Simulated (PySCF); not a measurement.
**Magnetisability: `CC(C)[S@@](=O)[C@H](F)C=O`, C$_{5}$H$_{9}$FO$_{2}$S**

Molfile (atoms numbered from 1):
```
C5H9FO2S
     RDKit          3D

 18 17  0  0  0  0  0  0  0  0999 V2000
    0.3319   -1.2996   -1.6879 C   0  0  0  0  0  0  0  0  0  0  0  0
    0.4875   -0.4534   -0.4391 C   0  0  0  0  0  0  0  0  0  0  0  0
    1.9041    0.0469   -0.2323 C   0  0  0  0  0  0  0  0  0  0  0  0
   -0.5857    1.0560   -0.6853 S   0  0  0  0  0  4  0  0  0  0  0  0
   -1.8481    0.6026   -1.2544 O   0  0  0  0  0  0  0  0  0  0  0  0
   -1.0149    1.4028    1.1641 C   0  0  2  0  0  0  0  0  0  0  0  0
    0.1421    1.7452    1.7956 F   0  0  0  0  0  0  0  0  0  0  0  0
   -1.6789    0.1943    1.7225 C   0  0  0  0  0  0  0  0  0  0  0  0
   -1.1698   -0.6000    2.4633 O   0  0  0  0  0  0  0  0  0  0  0  0
   -0.7209   -1.5044   -1.8710 H   0  0  0  0  0  0  0  0  0  0  0  0
    0.8555   -2.2461   -1.5716 H   0  0  0  0  0  0  0  0  0  0  0  0
    0.7375   -0.7811   -2.5547 H   0  0  0  0  0  0  0  0  0  0  0  0
    0.1339   -1.0015    0.4341 H   0  0  0  0  0  0  0  0  0  0  0  0
    2.2117    0.6692   -1.0704 H   0  0  0  0  0  0  0  0  0  0  0  0
    1.9866    0.6274    0.6822 H   0  0  0  0  0  0  0  0  0  0  0  0
    2.5899   -0.7947   -0.1608 H   0  0  0  0  0  0  0  0  0  0  0  0
   -1.6730    2.2756    1.1355 H   0  0  0  0  0  0  0  0  0  0  0  0
   -2.6982    0.0671    1.3169 H   0  0  0  0  0  0  0  0  0  0  0  0
  1  2  1  0
  2  3  1  0
  4  2  1  1
  4  5  2  0
  4  6  1  0
  6  7  1  0
  6  8  1  0
  8  9  2  0
  1 10  1  0
  1 11  1  0
  1 12  1  0
  2 13  1  0
  3 14  1  0
  3 15  1  0
  3 16  1  0
  6 17  1  6
  8 18  1  0
M  END
```

Level of theory: PySCF 2.14.0, GIAO KT3/pcSseg-1 magnetisability, rotational g tensor and spin-rotation constants, non-relativistic, gas phase. Geometry: GFN2-xTB.

Task: What are the magnetisability and the molar susceptibility?

Result: Isotropic -1223 × 10⁻³⁰ J/T², or -73.7 × 10⁻⁶ cm³/mol; principal values -1422, -1311, -937 × 10⁻³⁰ J/T², anisotropy 440 × 10⁻³⁰ J/T² (root of half the summed squared differences of the principal values). The susceptibility is in cgs units.

Task: Split it along the inertial axes a, b, c into diamagnetic and paramagnetic parts about the centre of mass, with the quadrupole moment.

Result: 
```
axis  χ (10⁻⁶ cm³/mol)  diamagnetic (10⁻⁶ cm³/mol)  paramagnetic (10⁻⁶ cm³/mol)  summed x² of all electrons (Å²)  quadrupole Θ (D Å)
   a             -81.3                      -795.6                        714.3                            195.9               +4.45
   b             -71.9                     -1169.6                       1097.7                            107.7               -4.32
   c             -67.8                     -1288.2                       1220.4                             79.8               -0.14
```
Anisotropies 2χaa − χbb − χcc = -22.9 and 2χbb − χaa − χcc = +5.2 × 10⁻⁶ cm³/mol. Θ is traceless in Buckingham's convention.

Task: And the rotational g tensor?

Result: 
```csv
axis,rotational constant (GHz),g,nuclear part,electronic part
a,1.7359,-0.0250,0.5576,-0.5825
b,1.1085,-0.0181,0.5535,-0.5716
c,1.0082,-0.0196,0.5584,-0.5780
```
Asymmetric top; isotopes 12C, 19F, 1H, 16O, 32S; no vibrational averaging.

The PySCF run behind this (18 atoms in its input) took 2 min of wall time on one thread of Arm Neoverse N1, with a peak memory of 0.7 GiB. The host was shared with other jobs.
